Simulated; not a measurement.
Hg+, 79 electrons, occupied as [Xe] 4f14 5d10 6d1 (not the ground configuration). Method: non-relativistic Kohn-Sham, SOGGA, spin-polarised, spherical densities, point nucleus; open shells are filled with parallel spins first (spin-orbit coupling, left out, can overturn this in heavy ions); relativity is left out, which matters for an element this heavy; computed with a radial shooting solver on a logarithmic mesh with Libxc functionals.

Radial electron density D(r) = 4 pi r^2 rho(r):

| r (bohr) | D(r) (e/bohr) | spin D(r) |
|---|---|---|
| 0.001211 | 5.575 | -1.24e-07 |
| 0.001681 | 9.966 | -2.23e-07 |
| 0.002333 | 17.30 | -3.89e-07 |
| 0.003213 | 28.51 | -6.47e-07 |
| 0.00446 | 45.05 | -0.00000104 |
| 0.006192 | 65.98 | -0.00000161 |
| 0.008595 | 87.26 | -0.00000234 |
| 0.01193 | 101.2 | -0.00000314 |
| 0.01656 | 101.6 | -0.00000265 |
| 0.02299 | 94.85 | 0.00000842 |
| 0.03192 | 102.3 | 0.0000741 |
| 0.04431 | 130.5 | 0.000336 |
| 0.06102 | 144.1 | 0.00102 |
| 0.08471 | 124.6 | 0.00210 |
| 0.1176 | 124.6 | 0.00226 |
| 0.1632 | 132.7 | 0.000425 |
| 0.2266 | 90.33 | 0.000666 |
| 0.3146 | 83.97 | 0.00472 |
| 0.4367 | 84.58 | 0.00238 |
| 0.6062 | 40.45 | 0.000957 |
| 0.8415 | 22.90 | 0.0136 |
| 1.159 | 18.03 | 0.0160 |
| 1.609 | 8.121 | 0.00170 |
| 2.233 | 2.108 | 0.0132 |
| 3.1 | 0.3775 | 0.0793 |
| 4.303 | 0.2044 | 0.186 |
| 5.974 | 0.2053 | 0.205 |
| 8.293 | 0.07458 | 0.0746 |
| 11.51 | 0.008451 | 0.00845 |
| 15.98 | 0.0001911 | 0.000191 |

D(r) has 5 maxima, at r = 0.0141, 0.0582, 0.149, 0.378, 5.21 bohr, and minima at 0.0245, 0.0994, 0.272, 3.97 bohr, inside which lie 1.93, 11.42, 30.54, 78.14 electrons.

Time and hardware: the calculation behind this took 0.26 s (wall time) on one thread of Arm Neoverse V2. The host was shared, so the time is rough.
